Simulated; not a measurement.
Reactions of `[CH3][Ga]([F])[SeH]`.

Calculated with an electronic-structure code (gas phase, PBE0-D4/def2-TZVP geometries, no zero-point term in ΔE). CCSD(T)/CBS is the MP2 limit (def2-TZVPP, def2-QZVPP) plus CCSD(T) − MP2 in def2-TZVPP, frozen cores. This one scheme is used for every species. Functionals use def2-TZVPP. Elements past krypton have def2 core potentials. For Ga, Ge, Mo, Se outer-core shells are correlated without core-valence functions, which leaves a few kJ/mol of doubt a bond. Scalar relativity is left out up to krypton. One conformer a species, not always the lowest.

```json
{"reaction": "`[CH3][Ga]([F])[SeH]` + `NCBO` → `NCB(O)[SeH]` + `[CH3][GaH][F]`", "PBE-D4 (kJ/mol)": "64", "ωB97M-V (kJ/mol)": "68", "ωB97X-V (kJ/mol)": "68", "MP2/CBS(def2) (kJ/mol)": "69", "CCSD(T)/CBS(def2) (kJ/mol)": "69"}
{"reaction": "`[CH3][Ga]([F])[SeH]` + `[CH3][GeH2][Cl]` → `[CH3][GeH]([Cl])[SeH]` + `[CH3][GaH][F]`", "PBE-D4 (kJ/mol)": "42", "ωB97M-V (kJ/mol)": "43", "ωB97X-V (kJ/mol)": "44", "MP2/CBS(def2) (kJ/mol)": "45", "CCSD(T)/CBS(def2) (kJ/mol)": "47"}
{"reaction": "`[CH3][Ga]([F])[SeH]` + `N=CS` → `CSC=N` + `[F][GaH][SeH]`", "PBE-D4 (kJ/mol)": "33", "ωB97M-V (kJ/mol)": "35", "ωB97X-V (kJ/mol)": "34", "MP2/CBS(def2) (kJ/mol)": "40", "CCSD(T)/CBS(def2) (kJ/mol)": "40"}
{"reaction": "`[CH3][Ga]([F])[SeH]` + CH₃SH → `C[S][Ga]([CH3])[F]` + H₂Se", "PBE-D4 (kJ/mol)": "20", "ωB97M-V (kJ/mol)": "22", "ωB97X-V (kJ/mol)": "22", "MP2/CBS(def2) (kJ/mol)": "22", "CCSD(T)/CBS(def2) (kJ/mol)": "22"}
{"reaction": "`[CH3][Ga]([F])[SeH]` + `N[SiH2][AlH2]` → `N[SiH2][AlH][SeH]` + `[CH3][GaH][F]`", "PBE-D4 (kJ/mol)": "-24", "ωB97M-V (kJ/mol)": "-22", "ωB97X-V (kJ/mol)": "-20", "MP2/CBS(def2) (kJ/mol)": "-22", "CCSD(T)/CBS(def2) (kJ/mol)": "-21"}
{"reaction": "`[CH3][Ga]([F])[SeH]` + `[SiH3]C=S` → `S=C[SiH2][SeH]` + `[CH3][GaH][F]`", "PBE-D4 (kJ/mol)": "43", "ωB97M-V (kJ/mol)": "45", "ωB97X-V (kJ/mol)": "46", "MP2/CBS(def2) (kJ/mol)": "45", "CCSD(T)/CBS(def2) (kJ/mol)": "47"}
{"reaction": "`[CH3][Ga]([F])[SeH]` + `CCO` → `CC[O][Ga]([CH3])[F]` + H₂Se", "PBE-D4 (kJ/mol)": "48", "ωB97M-V (kJ/mol)": "43", "ωB97X-V (kJ/mol)": "40", "MP2/CBS(def2) (kJ/mol)": "45", "CCSD(T)/CBS(def2) (kJ/mol)": "43"}
{"reaction": "`[CH3][Ga]([F])[SeH]` + `[Cl][GeH2][Cl]` → `[Cl][GeH]([Cl])[SeH]` + `[CH3][GaH][F]`", "PBE-D4 (kJ/mol)": "46", "ωB97M-V (kJ/mol)": "48", "ωB97X-V (kJ/mol)": "50", "MP2/CBS(def2) (kJ/mol)": "50", "CCSD(T)/CBS(def2) (kJ/mol)": "53"}
{"reaction": "`[CH3][Ga]([F])[SeH]` + `BC` → `B[CH2][Ga]([CH3])[F]` + H₂Se", "PBE-D4 (kJ/mol)": "79", "ωB97M-V (kJ/mol)": "81", "ωB97X-V (kJ/mol)": "84", "MP2/CBS(def2) (kJ/mol)": "82", "CCSD(T)/CBS(def2) (kJ/mol)": "80"}
{"reaction": "`[CH3][Ga]([F])[SeH]` + `C[N]=[Mo](=[O])([OH])[F]` → `C[N]=[Mo](=[O])([F])[O]C` + `[F][GaH][SeH]`", "PBE-D4 (kJ/mol)": "84", "ωB97M-V (kJ/mol)": "87", "ωB97X-V (kJ/mol)": "83", "MP2/CBS(def2) (kJ/mol)": "98", "CCSD(T)/CBS(def2) (kJ/mol)": "92"}
```

Largest T1 diagnostic: 0.022, for `C[N]=[Mo](=[O])([OH])[F]`.

Wall times of runs on species here (3 to 14 atoms): PBE0-D4/def2-TZVPP single point (24 runs), 0.35 to 11 s each on 2 to 8 threads, plus one NVIDIA H100 GPU for 2 of the runs; B97M-V/def2-TZVPP single point (18 runs), 0.9 to 16 s each on 2 to 8 threads, plus one NVIDIA H100 GPU for one of the runs; CCSD(T)/def2-QZVPP single point (6 runs), 6.5 to 15 s each on 2 to 4 threads, plus one NVIDIA H100 GPU for 4 of the runs; wB97M-V/def2-TZVPP single point (24 runs), 1.1 to 27 s each on 2 to 8 threads, plus one NVIDIA H100 GPU for 2 of the runs; PBE0-D4/def2-TZVP relaxation (24 runs), 2.7 s to 2.6 min each on 2 to 8 threads, plus one NVIDIA H100 GPU for 3 of the runs; PBE0-D4/def2-TZVP vibrational analysis (18 runs), 4.5 s to 3.2 min each on 2 to 8 threads, plus one NVIDIA H100 GPU for 2 of the runs. They ran on various AMD EPYC, Arm Neoverse and Intel Xeon processors (where recorded). Some hosts and some GPUs were shared, and the program was a development build.
